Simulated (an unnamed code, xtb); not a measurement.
C5H5NS3: which of two isomers lies lower

Structure X: `Nc1cc(=S)c(S)cs1`, a singlet. Structure Y: `C[C@@H]1SC(=S)S[C@H]1C#N`, a singlet. Both are isolated molecules in the gas phase, relaxed with B3LYP/def2-SVP; the shapes shown needn't be the lowest conformers.

X (Å):

```xyz
14

C    -0.3836   -0.2156   -0.2292
C     0.6229   -0.4959    0.6689
C     1.1528    0.3555    1.6875
C     0.5916    1.7205    1.8265
C    -0.4090    2.1812    1.0227
N    -0.8484   -1.1281   -1.1391
S     2.3886   -0.2000    2.6821
S     1.2314    2.8016    3.0670
S    -1.2095    1.3217   -0.2545
H    -0.3008   -1.9688   -1.2808
H    -1.3758   -0.8088   -1.9425
H     1.0774   -1.4883    0.6021
H     2.1195    1.8219    3.4737
H    -0.8094    3.1913    1.1361
```

Y (Å):

```xyz
14

C     2.0519    0.7801    1.1753
C     0.5620    0.7234    1.5049
C    -0.4832   -1.4088    0.1693
C    -0.3307    1.2939    0.3760
C    -1.6358    1.7560    0.8532
N    -2.6595    2.1458    1.2309
S    -0.0158   -1.0029    1.8228
S    -0.8475   -2.9184   -0.3319
S    -0.5250   -0.0101   -0.9247
H     2.3813    1.8279    1.0744
H     2.2722    0.2531    0.2350
H     2.6409    0.3132    1.9775
H     0.3546    1.2791    2.4327
H     0.1803    2.1423   -0.1082
```

Quicker runs give these differences E(Y) − E(X): GFN2-xTB +0.706 eV; HF/STO-3G −2.103 eV (at GFN2-xTB geometries); r2SCAN-D4/def2-SVP +0.447 eV (at GFN2-xTB geometries).

Estimate E(Y) − E(X) at the level CCSD(T)/def2-SVP + ΔMP2/def2-TZVPP.

Calculated at CCSD(T)/def2-SVP + ΔMP2/def2-TZVPP: E(Y) − E(X) = −0.188 eV, so structure Y lies lower.

The same difference at several levels:

| level | geometry | E(Y) − E(X) (eV) | departure from the last row (eV) | job, with rough time for the two |
| --- | --- | --- | --- | --- |
| GFN2-xTB | GFN2-xTB | +0.706 | +0.894 | optimisation |
| HF/STO-3G | GFN2-xTB | −2.103 | −1.916 | single point, 0.7 s |
| r2SCAN-D4/def2-SVP | GFN2-xTB | +0.447 | +0.634 | single point, 5.8 s |
| B3LYP/def2-SVP | B3LYP/def2-SVP | +0.271 | +0.458 | optimisation, 57 s |
| HF/def2-SVP | B3LYP/def2-SVP | −0.237 | −0.049 | part of the CCSD(T) run |
| MP2/def2-SVP | B3LYP/def2-SVP | −0.387 | −0.199 | part of the CCSD(T) run |
| CCSD(T)/def2-SVP | B3LYP/def2-SVP | −0.389 | −0.201 | single point |
| CCSD(T)/def2-SVP + ΔMP2/def2-TZVPP | B3LYP/def2-SVP | −0.188 |  | single point, 2.6 min |

As drawn, Y has 1 C–C, 1 C–S, 1 C≡N, 3 C–H in place of 1 C–N, 2 C=C, 2 N–H, 1 S–H. Structure X has a 6-membered ring, Y a 5-membered ring.

GFN2-xTB, r2SCAN-D4/def2-SVP, B3LYP/def2-SVP put the two in the other order. The largest departure from CCSD(T)/def2-SVP + ΔMP2/def2-TZVPP is that of HF/STO-3G, 1.916 eV. The last row adds to CCSD(T) the change of the MP2 difference between the two basis sets, here +0.201 eV, a large step that makes the value less sure.

With thermal terms from frequencies at re-optimised GFN2-xTB minima (ideal gas, soft modes damped towards free rotors, one conformer each, 298.15 K, 1 atm): on the last row, ΔE + ΔZPE = −0.102, ΔH = −0.094, ΔG = −0.131 eV.

The correlated steps freeze 21 core orbitals. Mirror images aren't counted in ΔG. Programs: unnamed code, xtb 6.7.1; the last row on 4 threads of Arm Neoverse V1 on a shared host.
